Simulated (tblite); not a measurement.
Species: C₇H₁₁O (doublet state).
Cartesian coordinates in Å at the GFN2-xTB level; atoms count from 1:
```
atom  x, y, z in Å
C1     2.4330    0.9257   -0.3562
C2     1.1100    0.7846    0.3574
O3     0.5816    1.6946    0.9531
C4     0.4842   -0.6087    0.2272
C5    -0.2573   -0.3665   -1.0221
C6    -1.7012   -0.1619   -0.7754
C7    -1.8316   -0.1413    0.7540
C8    -0.5979   -0.8892    1.2701
H9     3.2142    0.5395    0.2991
H10    2.6408    1.9739   -0.5564
H11    2.4530    0.3574   -1.2809
H12    1.2675   -1.3684    0.1745
H13    0.1964   -0.2734   -1.9905
H14   -2.2733   -0.9940   -1.2096
H15   -2.0853    0.7518   -1.2396
H16   -2.7591   -0.5966    1.0972
H17   -1.7982    0.8883    1.1065
H18   -0.3020   -0.5430    2.2591
H19   -0.7844   -1.9635    1.3132
```

Computed geometry: GFN2-xTB, gas phase. This method treats the open shell by occupation alone, without spin polarisation.

Masses are those of the commonest isotopes; rigid-rotor values at the optimised geometry. The values belong to one conformer with, in the numbering `[CH3:1][C:2](=[O:3])[C@@H:4]1[CH:5][CH2:6][CH2:7][CH2:8]1`, C1–C2–C4–C5 -88°, C2–C4–C5–C6 -103°, C4–C5–C6–C7 6°, C5–C6–C7–C8 -23°, C6–C7–C8–C4 31°.

Problem. Give the principal moments of inertia and the rotational constants in GHz.

Solution. Ia = 136.45, Ib = 305.99, Ic = 333.95 u·Å²; 505379 MHz·u·Å²/I gives 3704, 1652 and 1513 MHz, that is A = 3.7037, B = 1.6516, C = 1.5133 GHz.

Problem. What kind of rotor is it?

Solution. An asymmetric top. Ray's parameter κ = (2B − A − C)/(A − C) = -0.874; −1 is the prolate and +1 the oblate limit.

Problem. What does the inertial defect say?

Solution. Not planar: Δ = Ic − Ia − Ib = -108.49 u·Å². For a rigid frame Δ = −2 Σ m c², so Σ m c² = 54.24 u·Å² lies off the ab plane: 14.59 from hydrogen and 39.65 from heavier atoms. The atom farthest from that plane is 1.92 Å away.

Problem. Give the other two planar moments, Paa and Pbb, and the rms extents of the mass along the axes.

Solution. Paa = Σ m a² = (Ib + Ic − Ia)/2 = 251.75 and Pbb = Σ m b² = (Ia + Ic − Ib)/2 = 82.21 u·Å². With the mass M = 111.08 u, the rms extents √(P/M) along a, b and c are 1.51, 0.86, 0.70 Å.

Problem. List the rotational levels J(Ka,Kc) to J = 4 (K).

Solution. Above 0(0,0), as E/k:
J = 1: 1(0,1) 0.152, 1(1,1) 0.250, 1(1,0) 0.257
J = 2: 2(0,2) 0.455, 2(1,2) 0.548, 2(1,1) 0.567, 2(2,1) 0.863, 2(2,0) 0.863
J = 3: 3(0,3) 0.910, 3(1,3) 0.993, 3(1,2) 1.033, 3(2,2) 1.319, 3(2,1) 1.320, 3(3,1) 1.828, 3(3,0) 1.828
J = 4: 4(0,4) 1.514, 4(1,4) 1.587, 4(1,3) 1.653, 4(2,3) 1.926, 4(2,2) 1.931, 4(3,2) 2.436, 4(3,1) 2.436, 4(4,1) 3.148, 4(4,0) 3.148
Those of J = 1 are B + C, A + C and A + B.

Problem. Estimate the classical rotational partition function at 10 K, 100 K and 298.15 K.

Solution. Point group C1, symmetry number σ = 1; q = (√π/σ)·√((kT/h)³/(ABC)), k/h = 20836.6 MHz/K: 1750 at 10 K, 55400 at 100 K, 285000 at 298.15 K.

For this open shell read J as N, the rotation without spin; fine and hyperfine splittings come on top. Its GFN2-xTB frequencies are all real (lowest 68 cm⁻¹). These are rigid-rotor constants of the computed structure; measured ground-state constants (B0) also hold zero-point vibration.

Hardware: Intel Xeon at 2.50 GHz, one thread, shared host with 64 logical CPUs at a one-minute load of 58. Cost: 2.2 s. These figures are those of the optimisation.
